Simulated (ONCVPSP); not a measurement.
Plane-wave convergence, ONCV potential for berkelium

```
Element                 : berkelium (Bk)
Generator               : ONCVPSP 4.0.1
Type                    : optimised norm-conserving Vanderbilt (ONCV)
Functional              : PBEsol
Relativity              : scalar-relativistic
Frozen core             : [Xe] 4f14
Valence charge          : 29
Reference configuration : 5d10 5f9 6s2 6p6 7s1.5 (charge +0.5)
Partial waves           : 6s+7s: rc 1.90 bohr, ncon 3, nbas 6, qcut 6.4 1/bohr, 3 projectors, debl 2.9 Ha; 6p: rc 2.50 bohr, ncon 3, nbas 7, qcut 5.5 1/bohr, 3 projectors, debl 1.5 Ha; 5d: rc 0.90 bohr, ncon 3, nbas 6, qcut 11.4 1/bohr, 2 projectors, debl 2.6 Ha; 5f: rc 1.50 bohr, ncon 3, nbas 8, qcut 10.9 1/bohr, 2 projectors, debl 2 Ha
Local potential         : polynomial inside 0.85 bohr (lpopt 5, dvloc0 0 Ha)
Core correction         : none
```

In the d channel the program set the typed energies aside and used -4.573, 0.250 Ha.

Question: For each optimised wave give the share of its norm inside rc, the residual kinetic energy above qcut (Ha) and the cutoffs (Ha) for errors of 10, 1, 0.1 and 0.01 mHa per electron.

Answer:

```
         wave  norm inside rc  residual KE  10 mHa  1 mHa  0.1 mHa  0.01 mHa
           6s           0.904      6.5e-06    11.7   14.9     17.3      20.3
           7s           0.048      1.7e-06     9.3   13.4     16.4      18.8
s projector 3           0.089      3.2e-05    12.9   16.5     19.2      25.8
           6p           0.912      2.7e-07     4.4    5.6      9.6      12.2
p projector 2           0.091      7.4e-07     3.9    5.5     10.6      13.0
p projector 3           0.142      1.2e-05     5.0   10.2     13.2      15.8
           5d           0.690      2.7e-04    42.8   51.1    155.3     262.1
d projector 2           0.051      5.2e-05    37.9   47.0     54.9     144.9
           5f           0.748      3.9e-06    40.7   47.4     52.6      57.7
f projector 2           0.060      3.7e-06    37.2   45.7     52.0      57.4
```

The occupied waves need 51 Ha and 155 Ha for 1 and 0.1 mHa. Note: ghosts flagged at negative energy: s at -674.7 eV, p at -204.0 eV; GHOST(+) flagged for s at 274.9 eV. A true bound ghost makes a file unfit for plane-wave use. Its largest configuration-test error is -321 meV.

Time and hardware: the ONCVPSP run behind this needed 7.4 s of wall time on one thread (processor not recorded).
